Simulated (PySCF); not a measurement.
Orbital gap (eV) of eight silicon and germanium compounds: PBE beside B3LYP, computed with PySCF for isolated molecules in the bases named; differences from unrounded values. The eight are the first of their class met in an unordered collection, after screening for sound electronic states; none was chosen by its value. Each molecule has one DFT geometry for both levels.

```json
[
 {"molecule": "CH10FNSi3, SMILES [Si@@H]([SiH3])(F)[C@H](N)[SiH3]", "basis": "def2-TZVP", "B3LYP": "6.31"},
 {"molecule": "CH₇NOSi₃, SMILES N1[Si@@H]([SiH2]C=1[SiH3])O", "basis": "def2-TZVP", "B3LYP": "4.54"},
 {"molecule": "C2H6N2OSi, SMILES C[Si@@H](N)N=C=O", "basis": "def2-TZVP", "B3LYP": "7.73"},
 {"molecule": "Si(F)(OH)2(SiH3) (FH5O2Si2), SMILES O[Si](O)(F)[SiH3]", "basis": "def2-TZVP", "B3LYP": "8.18"},
 {"molecule": "C₃H₆FNSi, SMILES [SiH2]1/C(=C\\F)CN1", "basis": "def2-TZVP", "B3LYP": "6.10"},
 {"molecule": "Ge(F)(Cl)2(NH2) (Cl₂FGeH₂N), SMILES [NH2][Ge]([Cl])([Cl])[F]", "basis": "def2-TZVP", "B3LYP": "6.74"},
 {"molecule": "fluoro(silylmethyl)silane (CH7FSi2), SMILES F[SiH2]C[SiH3]", "basis": "def2-TZVP", "B3LYP": "8.54"},
 {"molecule": "C2H7ClSi3, SMILES C=C1[SiH2][SiH2][Si@H]1Cl", "basis": "def2-TZVP", "B3LYP": "4.96"}
]
```

Estimate the PBE values and say how PBE differs from B3LYP over the set. (Estimate from the structure and the level; the computed values follow.)


```csv
molecule,PBE,difference
"CH10FNSi3, SMILES [Si@@H]([SiH3])(F)[C@H](N)[SiH3]",4.55,-1.76
"CH₇NOSi₃, SMILES N1[Si@@H]([SiH2]C=1[SiH3])O",2.63,-1.90
"C2H6N2OSi, SMILES C[Si@@H](N)N=C=O",5.96,-1.78
"Si(F)(OH)2(SiH3) (FH5O2Si2), SMILES O[Si](O)(F)[SiH3]",6.42,-1.76
"C₃H₆FNSi, SMILES [SiH2]1/C(=C\F)CN1",4.22,-1.87
"Ge(F)(Cl)2(NH2) (Cl₂FGeH₂N), SMILES [NH2][Ge]([Cl])([Cl])[F]",4.83,-1.92
"fluoro(silylmethyl)silane (CH7FSi2), SMILES F[SiH2]C[SiH3]",6.80,-1.74
"C2H7ClSi3, SMILES C=C1[SiH2][SiH2][Si@H]1Cl",3.40,-1.56
```
PBE lies below B3LYP in 8 and above it in 0 of the eight; the mean signed difference is -1.79 and the largest -1.92 eV.
